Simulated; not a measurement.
Species: Cn0.75+. Configuration: [Rn] 5f14 6d9.25 7s2 (fractional occupations, a model configuration).

All-electron calculation, scalar-relativistic Kohn-Sham, PBE, spin-unpolarised, spherical densities, point nucleus. Program: a radial shooting solver on a logarithmic mesh with Libxc functionals.

Energy parts (eV):
total: -1280835.07
kinetic: 1729958.77
electron-nucleus: -3446466.45
Hartree: 454305.22
exchange-correlation: -18632.61

Orbitals (lengths in bohr, moments of r in powers of bohr):
1s: occ. 2; eigenvalue (eV) -193807.3; <r^4> 6.052e-08; <r^2> 0.0001383
2s: occ. 2; eigenvalue (eV) -39475.37; <r^4> 7.372e-06; <r^2> 0.002015
2p: occ. 6; eigenvalue (eV) -29387.21; <r^4> 9.218e-06; <r^2> 0.002131
3s: occ. 2; eigenvalue (eV) -10570.82; <r^4> 0.0002642; <r^2> 0.01317
3p: occ. 6; eigenvalue (eV) -7886.482; <r^4> 0.0004018; <r^2> 0.01601
3d: occ. 10; eigenvalue (eV) -6310.620; <r^4> 0.0003248; <r^2> 0.01369
4s: occ. 2; eigenvalue (eV) -3018.807; <r^4> 0.004945; <r^2> 0.05892
4p: occ. 6; eigenvalue (eV) -2153.201; <r^4> 0.008213; <r^2> 0.07544
4d: occ. 10; eigenvalue (eV) -1553.676; <r^4> 0.01001; <r^2> 0.08142
4f: occ. 14; eigenvalue (eV) -997.0045; <r^4> 0.009103; <r^2> 0.07363
5s: occ. 2; eigenvalue (eV) -784.8271; <r^4> 0.07168; <r^2> 0.2275
5p: occ. 6; eigenvalue (eV) -497.9658; <r^4> 0.1340; <r^2> 0.3089
5d: occ. 10; eigenvalue (eV) -280.0027; <r^4> 0.2304; <r^2> 0.3970
6s: occ. 2; eigenvalue (eV) -145.7942; <r^4> 1.256; <r^2> 0.9468
5f: occ. 14; eigenvalue (eV) -80.7666; <r^4> 0.5735; <r^2> 0.5852
6p: occ. 6; eigenvalue (eV) -69.2846; <r^4> 3.352; <r^2> 1.518
7s: occ. 2; eigenvalue (eV) -16.2636; <r^4> 57.10; <r^2> 6.112
6d: occ. 9.25; eigenvalue (eV) -15.7045; <r^4> 19.30; <r^2> 3.334

The highest occupied level is 6d at -15.704 eV. Summed over all electrons, <r^2> = 71.23 bohr^2, which gives a Langevin (diamagnetic) susceptibility term of -56.4 x 10^-6 cm^3/mol. The density falls to 0.001 e/bohr^3 at r = 4.08 bohr.

Time and hardware: the calculation behind this took 0.27 s of wall time on one thread (processor not recorded).
